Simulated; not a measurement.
Reactions of FGeH5OSi (`O[SiH2][GeH2][F]`).

Program: an electronic-structure code. Geometries: PBE0-D4/def2-TZVP. ΔE: electronic, gas phase. CBS: MP2 limit from def2 TZ/QZ plus the TZ coupled-cluster correction, frozen cores. This one scheme is used for every species. Open shells (•) are unrestricted, without spin–orbit coupling. def2 core potentials past Kr. For Ge, Te outer-core shells are correlated without core-valence functions, which leaves a few kJ/mol of doubt a bond. Scalar relativity is left out up to krypton. One conformer a species, not always the lowest.

Question: Order these by ΔE at CCSD(T)/CBS, lowest first. (An estimate is asked.)
A. `O[SiH2][GeH2][F]` + NH₃ → `[NH2][GeH2][SiH2]O` + H–F
B. `O[SiH2][GeH2][F]` + H₂S → `[F][GeH2][SiH2]S` + H₂O
C. `O[SiH2][GeH2][F]` → `[OH][GeH]([F])[SiH3]`
D. `O[SiH2][GeH2][F]` + CH₄ → `C[SiH2][GeH2][F]` + H₂O
E. `O[SiH2][GeH2][F]` → `[F][GeH2]`• + `O[SiH2]`•
F. `O[SiH2][GeH2][F]` → `[OH][GeH2][F]` + `[SiH2]`
G. `O[SiH2][GeH2][F]` + `[CH3][Zn][TeH]` → `[CH3][Zn][Te][GeH2][F]` + `O[SiH3]`
H. `O[SiH2][GeH2][F]` + `OC(O)F` → `O[SiH2]OC(O)F` + `[F][GeH3]`

Answer: H (-107.1 kJ/mol), G (-82.2 kJ/mol), B (+25.6 kJ/mol), C (+36.3 kJ/mol), A (+47.4 kJ/mol), D (+83.6 kJ/mol), F (+286.1 kJ/mol), E (+328.8 kJ/mol).

Largest T1 diagnostic: 0.015, for `O[SiH2]`•.

Wall times of runs on species here: PBE0-D4/def2-TZVP vibrational analysis (16 runs), 0.8 s to 2.4 min each. They ran on 2 to 4 threads of various AMD EPYC and Arm Neoverse processors (where recorded), plus one NVIDIA H100 GPU for one of the runs. Some shared hosts and GPUs; development build.
